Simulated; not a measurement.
A set of 12 reactions (atomization), with CCSD(T)/CBS values in kJ/mol:

```csv
reaction,ΔE
`B/C=C/CCl` → B• + 3 C• + Cl• + 6 H•,4234.1
`OC1=[CH][Ga]([F])[O]1` → 2 C• + F• + Ga• + 2 H• + 2 O•,3297.3
`F[SiH]1[CH2][GaH][NH]1` → C• + F• + Ga• + 5 H• + N• + Si•,3594.5
`O=C[SiH]([SiH3])S` → C• + 6 H• + O• + S• + 2 Si•,3664.7
`C[C@@H]1O[C@]1(N)F` → 3 C• + F• + 6 H• + N• + O•,4764.3
`C=C/C=[N]\[InH2]` → 3 C• + 6 H• + In• + N•,3987.1
`COC(O)F` → 2 C• + F• + 5 H• + 2 O•,3876.8
`F[Si]([SiH3])Br`• → Br• + F• + 3 H• + 2 Si•,2105.7
`[SiH3][SiH2][CH2][InH2]` → C• + 9 H• + In• + 2 Si•,3781.2
`F[SiH]1CC[SiH2]1` → 2 C• + F• + 7 H• + 2 Si•,4390.3
`O[SiH]1CB(S)N1` → B• + C• + 6 H• + N• + O• + S• + Si•,4692.1
`[NH2][InH][SnH2][OH]` → 6 H• + In• + N• + O• + Sn•,2758.5
```

Computed with an electronic-structure code on PBE0-D4/def2-TZVP structures; ΔE is electronic, products minus reactants. CCSD(T)/CBS adds triple-zeta CCSD(T) − MP2 to the extrapolated MP2 energy (def2 sets, frozen cores). This one scheme is used for every species, atoms too. For atomizations the MP2-based limit and the directly extrapolated one differ by several kJ/mol either way, and by 10 to 25 for some Ge, Se and Sn compounds, so smaller differences from it don't rank the levels. Double bonds are as drawn, so ΔE can hold a change between cis and trans. DFT in def2-TZVPP. B3LYP here is the variant with VWN-RPA as its local correlation; programs differ in this. Open shells (•) are unrestricted, without spin–orbit coupling. Spin–orbit coupling would lower the free atoms: a little for B, C, Cl, F, O, S, Si; clearly for Br, Ga; strongly for In, Sn. Elements past krypton have def2 core potentials. Bonds to Br, Ga, In, Sn are less sure, by a few kJ/mol each and by 10 to 20 or more in all where they break to atoms, as the def2 sets lack core-valence functions. Scalar relativity is left out up to krypton. Each species was taken in one conformer, which may not be the lowest.

(1) Give the mean, mean absolute and largest difference (level minus CCSD(T)/CBS, kJ/mol) for: PBE0-D4, B3LYP-D4, ωB97X-V, PBE-QIDH, BLYP, B3LYP, r2SCAN0, HF/def2-SVP, CCSD(T)/def2-SVP, SCS-MP2/def2-TZVPP, MP2/def2-QZVPP, HF/CBS(def2), MP2/CBS(def2), CCSD/CBS(def2). (An estimate is asked.)

The largest T1 diagnostic in the set is 0.017, for `C=C/C=[N]\[InH2]` (customary mark 0.02).

CCSD(T)/CBS is a level of theory with its own doubt, and the functionals carry their triple-zeta basis error, so these figures describe this set and don't rank the functionals.

## Answers

(1) The program gave:
```json
{"level": "PBE0-D4", "mean": "-4.7", "mean absolute": "31.6", "largest": "-83.8"}
{"level": "B3LYP-D4", "mean": "-17.2", "mean absolute": "23.3", "largest": "-56.5"}
{"level": "ωB97X-V", "mean": "13.9", "mean absolute": "15.5", "largest": "30.3"}
{"level": "PBE-QIDH", "mean": "-32.1", "mean absolute": "35.3", "largest": "-99.8"}
{"level": "BLYP", "mean": "-69.8", "mean absolute": "69.8", "largest": "-157.9"}
{"level": "B3LYP", "mean": "-54.7", "mean absolute": "54.7", "largest": "-88.2"}
{"level": "r2SCAN0", "mean": "-65.3", "mean absolute": "65.3", "largest": "-118.7"}
{"level": "HF/def2-SVP", "mean": "-1077.7", "mean absolute": "1077.7", "largest": "-1426.6"}
{"level": "CCSD(T)/def2-SVP", "mean": "-239.2", "mean absolute": "239.2", "largest": "-319.1"}
{"level": "SCS-MP2/def2-TZVPP", "mean": "-63.2", "mean absolute": "63.2", "largest": "-99.4"}
{"level": "MP2/def2-QZVPP", "mean": "21.0", "mean absolute": "43.5", "largest": "126.3"}
{"level": "HF/CBS(def2)", "mean": "-1072.3", "mean absolute": "1072.3", "largest": "-1476.7"}
{"level": "MP2/CBS(def2)", "mean": "63.4", "mean absolute": "71.6", "largest": "164.0"}
{"level": "CCSD/CBS(def2)", "mean": "-62.3", "mean absolute": "62.3", "largest": "-87.7"}
```

Wall-clock times of runs on species here (7 to 13 atoms): PBE0-D4/def2-TZVPP single point (12 runs), 1.8 to 4.9 s each; B3LYP-D4/def2-TZVPP single point (12 runs), 2.9 to 8 s each; CCSD(T)/def2-SVP single point (12 runs), 2.9 to 14 s each; MP2/def2-QZVPP single point (12 runs), 13 to 34 s each; PBE0-D4/def2-TZVP vibrational analysis (12 runs), 68 s to 4.2 min each; CCSD(T)/def2-TZVPP single point (12 runs), 77 s to 6.6 min each. They ran on 4 threads of various AMD EPYC, Arm Neoverse and Intel Xeon processors. The hosts were shared, so the times are rough. The program was a development build.
